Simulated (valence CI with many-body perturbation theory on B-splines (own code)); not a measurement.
## E1 line list for No⁸⁹⁺

Method: valence CI with perturbative core correlation (CI+MBPT): three valence electrons over a frozen Dirac-Fock core [Ne], radial functions for each j: 11 s, 11 p, 9 d, 7 f, 5 g, 2 h, 1 i, with the one-electron correlation potential Σ1 (screened to all orders), the two-electron term Σ2, the three-electron term Σ3, Breit, model QED; selected single and double excitations, second order for the rest (own B-spline code, finite nucleus).

The last digits are not significant, and no measured levels were compared; by estimate large intervals hold to a few tenths of a per cent, small ones and those within an open d or f shell to about a per cent.

Lines 51 to 100 of 277 in falling wavelength, among levels below 5087.9 eV, chosen from the strongest by gf and those to the six lowest levels. Wavelengths and rates use the calculated energies. Electric multipoles are in the length gauge, E1 and E2 with the static RPA response of the core. Weak lines are less certain than strong ones. Lines between different terms over intervals too small for the method are left out, as are lines whose strength nearly cancels. The highest levels of a list are the least certain.

Levels are named by their leading jj configuration (3d3/2^4 stands for four electrons in 3d with j = 3/2), which in mixed levels can hold well under half, so a name can repeat and another be missing. Letters in brackets count levels of one name in rising energy.

```csv
λ vac (nm),Upper,Lower,A (s⁻¹),S (a.u.)
3.184,(3s 3p1/2 3d3/2) J=1/2,(3s 3p1/2 3p3/2) J=3/2 [a],1.23e+10,3.91e-04
3.013,(3s 3p1/2 3d3/2) J=3/2 [b],(3s 3p1/2 3p3/2) J=3/2 [a],5.77e+07,3.11e-06
2.000,(3s 3p1/2 3d5/2) J=5/2 [b],(3s^2 3d3/2) J=3/2,2.58e+11,6.11e-03
1.949,(3p1/2^2 3d5/2) J=5/2,(3s 3p1/2 3d3/2) J=3/2 [b],2.30e+11,5.04e-03
1.937,(3s 3p3/2 3d5/2) J=3/2 [a],(3s 3p3/2^2) J=3/2,5.50e+11,7.90e-03
1.936,(3p1/2 3p3/2 3d5/2) J=9/2,(3s 3p3/2 3d3/2) J=7/2,1.77e+11,6.34e-03
1.919,(3p1/2 3p3/2 3d5/2) J=5/2 [a],(3s 3p3/2 3d3/2) J=5/2 [b],1.58e+11,3.31e-03
1.905,(3s 3p3/2 3d5/2) J=3/2 [a],(3s 3p3/2^2) J=1/2,2.06e+11,2.82e-03
1.898,(3s 3p1/2 3d5/2) J=5/2 [a],(3s 3p1/2 3p3/2) J=3/2 [b],2.42e+08,4.89e-06
1.867,(3s 3d3/2 3d5/2) J=3/2 [b],(3s 3p3/2 3d3/2) J=1/2 [b],5.78e+11,7.43e-03
1.865,(3p1/2 3p3/2 3d5/2) J=7/2 [b],(3s 3p3/2 3d3/2) J=7/2,1.04e+11,2.68e-03
1.865,(3s 3d3/2 3d5/2) J=7/2 [b],(3s 3p3/2 3d3/2) J=5/2 [c],1.34e+12,3.43e-02
1.863,(3s 3d3/2 3d5/2) J=5/2 [b],(3s 3p3/2 3d3/2) J=5/2 [c],5.07e+11,9.70e-03
1.842,(3s 3p1/2 3d5/2) J=3/2,(3s 3p1/2 3p3/2) J=1/2,1.19e+12,1.47e-02
1.837,(3s 3p1/2 3d5/2) J=5/2 [a],(3s 3p1/2 3p3/2) J=5/2,4.64e+10,8.52e-04
1.832,(3s 3d3/2 3d5/2) J=1/2,(3s 3p3/2 3d3/2) J=1/2 [b],1.36e+12,8.26e-03
1.831,(3p1/2 3p3/2 3d5/2) J=3/2 [a],(3p1/2 3p3/2^2) J=3/2,6.74e+11,8.17e-03
1.824,(3s 3d3/2 3d5/2) J=5/2 [a],(3s 3p3/2 3d3/2) J=5/2 [b],1.70e+11,3.05e-03
1.819,(3s 3d3/2 3d5/2) J=5/2 [b],(3s 3p3/2 3d3/2) J=3/2 [b],8.32e+11,1.48e-02
1.815,(3p1/2 3p3/2 3d5/2) J=5/2 [b],(3s 3p3/2 3d3/2) J=3/2 [a],2.86e+11,5.06e-03
1.811,(3p1/2 3p3/2 3d5/2) J=1/2,(3p1/2 3p3/2^2) J=1/2,1.27e+12,7.44e-03
1.810,(3s 3p3/2 3d5/2) J=1/2,(3s 3p3/2^2) J=1/2,1.74e+12,1.02e-02
1.798,(3s 3p3/2 3d5/2) J=5/2 [a],(3s 3p3/2^2) J=5/2,1.21e+12,2.08e-02
1.793,(3s 3d3/2 3d5/2) J=7/2 [a],(3s 3p3/2 3d3/2) J=5/2 [b],1.78e+12,4.05e-02
1.792,(3s 3p3/2 3d5/2) J=3/2 [b],(3s 3p3/2^2) J=3/2,2.68e+11,3.05e-03
1.788,(3s 3p1/2 3d5/2) J=5/2 [b],(3s 3p1/2 3p3/2) J=3/2 [b],9.00e+11,1.52e-02
1.787,(3p1/2 3p3/2 3d5/2) J=3/2 [b],(3p1/2 3p3/2^2) J=1/2,8.28e+11,9.33e-03
1.787,(3s 3d3/2 3d5/2) J=3/2 [b],(3s 3p3/2 3d3/2) J=3/2 [b],7.25e+11,8.17e-03
1.785,(3s 3p3/2 3d5/2) J=5/2 [b],(3s 3p3/2^2) J=3/2,2.63e+12,4.43e-02
1.783,(3s 3d3/2 3d5/2) J=5/2 [a],(3s 3p3/2 3d3/2) J=3/2 [a],1.33e+12,2.24e-02
1.782,(3s 3d3/2 3d5/2) J=3/2 [a],(3p1/2 3p3/2^2) J=1/2,3.64e+11,4.07e-03
1.780,(3p1/2 3p3/2 3d5/2) J=5/2 [a],(3s 3p3/2 3d3/2) J=5/2 [a],7.96e+11,1.33e-02
1.778,(3s 3p1/2 3d5/2) J=3/2,(3s 3p1/2 3p3/2) J=3/2 [b],2.87e+11,3.19e-03
1.776,(3s^2 3d5/2) J=5/2,(3s^2 3p3/2) J=3/2,1.68e+12,2.79e-02
1.773,(3s 3p1/2 3d5/2) J=7/2,(3s 3p1/2 3p3/2) J=5/2,1.37e+12,3.02e-02
1.770,(3s 3p3/2 3d5/2) J=7/2 [a],(3s 3p3/2^2) J=5/2,1.90e+12,4.17e-02
1.770,(3p1/2^2 3d5/2) J=5/2,(3p1/2^2 3p3/2) J=3/2,9.32e+11,1.53e-02
1.767,(3p1/2 3p3/2 3d5/2) J=5/2 [b],(3p1/2 3p3/2^2) J=3/2,1.96e+12,3.21e-02
1.764,(3s 3p3/2 3d5/2) J=3/2 [b],(3s 3p3/2^2) J=1/2,1.32e+12,1.43e-02
1.762,(3s 3p1/2 3d5/2) J=5/2 [a],(3s 3p1/2 3p3/2) J=3/2 [a],1.55e+12,2.51e-02
1.756,(3s 3d3/2 3d5/2) J=3/2 [a],(3s 3p3/2 3d3/2) J=3/2 [a],2.88e+11,3.08e-03
1.753,(3p1/2 3p3/2 3d5/2) J=7/2 [b],(3s 3p3/2 3d3/2) J=5/2 [a],1.71e+12,3.65e-02
1.752,(3p1/2 3p3/2 3d5/2) J=3/2 [b],(3s 3p3/2 3d3/2) J=1/2 [a],2.96e+11,3.15e-03
1.750,(3s 3p3/2 3d5/2) J=3/2 [a],(3s 3p3/2^2) J=5/2,2.92e+11,3.09e-03
1.748,(3s 3d3/2 3d5/2) J=3/2 [a],(3s 3p3/2 3d3/2) J=1/2 [a],9.09e+11,9.59e-03
1.735,(3s 3p1/2 3d5/2) J=5/2 [b],(3s 3p1/2 3p3/2) J=5/2,3.06e+11,4.74e-03
1.725,(3s 3p1/2 3d5/2) J=3/2,(3s 3p1/2 3p3/2) J=5/2,3.99e+10,4.04e-04
1.723,(3s 3d3/2 3d5/2) J=9/2,(3s 3p3/2 3d3/2) J=7/2,1.52e+12,3.84e-02
1.716,(3s 3d3/2 3d5/2) J=5/2 [b],(3s 3p3/2 3d3/2) J=5/2 [b],2.27e+11,3.40e-03
1.699,(3s 3d3/2 3d5/2) J=7/2 [b],(3s 3p3/2 3d3/2) J=7/2,2.68e+11,5.19e-03
```

Timing: the calculation behind this took 82 s of wall time on one thread of Arm Neoverse V2. The host was shared with other jobs, which can slow a run.
